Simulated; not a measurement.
As+, 32 electrons, occupied as [Ar] 3d9.5 4s2 4p2 4f0.5 (fractional occupations, a model configuration). All-electron calculation, scalar-relativistic Kohn-Sham, TASK exchange with Perdew-Wang LDA correlation, spin-unpolarised, spherical densities, finite nucleus; meta-GGA in the generalised Kohn-Sham scheme; Fermi nuclear charge, rms radius 4.0968 fm. Program: a radial shooting solver on a logarithmic mesh with Libxc functionals.

Unscreened Slater integrals over Kohn-Sham orbitals (cm^-1).

| integral | value |
|---|---|
| F0(4f,4f) | 16218 |
| F2(4f,4f) | 9425.7 |
| F4(4f,4f) | 6412.3 |
| F6(4f,4f) | 4790.2 |
| F0(4f,4p) | 19798 |
| F2(4f,4p) | 1173.8 |
| G2(4f,4p) | 60.474 |
| G4(4f,4p) | 38.490 |
| F0(4f,4s) | 19800 |
| G3(4f,4s) | 20.983 |
| F0(4f,3d) | 19802 |
| F2(4f,3d) | 127.81 |
| F4(4f,3d) | 4.0203 |
| G1(4f,3d) | 0.88495 |
| G3(4f,3d) | 0.48576 |
| G5(4f,3d) | 0.32749 |
| F0(4p,4p) | 93628 |
| F2(4p,4p) | 49455 |
| F0(4p,4s) | 100160 |
| G1(4p,4s) | 67048 |
| F0(4p,3d) | 121370 |
| F2(4p,3d) | 25066 |
| G1(4p,3d) | 8881.7 |
| G3(4p,3d) | 7959.3 |
| F0(4s,4s) | 108600 |
| F0(4s,3d) | 138610 |
| G2(4s,3d) | 12388 |
| F0(3d,3d) | 306130 |
| F2(3d,3d) | 145130 |
| F4(3d,3d) | 91020 |

Derived for the open shells (J is the average intra-shell exchange parameter used in DFT+U). 3d: Racah B = F2/49 - 5 F4/441 = 1930 cm^-1, C = 35 F4/441 = 7224 cm^-1, C/B = 3.74, F4/F2 = 0.627, J = (F2 + F4)/14 = 16870 cm^-1. 4p: J = F2/5 = 9891 cm^-1; in LS coupling 1D lies 6 F2/25 = 11870 cm^-1 above 3P. 4f: F4/F2 = 0.680, F6/F2 = 0.508, J = (286 F2 + 195 F4 + 250 F6)/6435 = 799.3 cm^-1.

Time and hardware: the run behind this took 0.24 s (wall time) on one thread (processor not recorded).
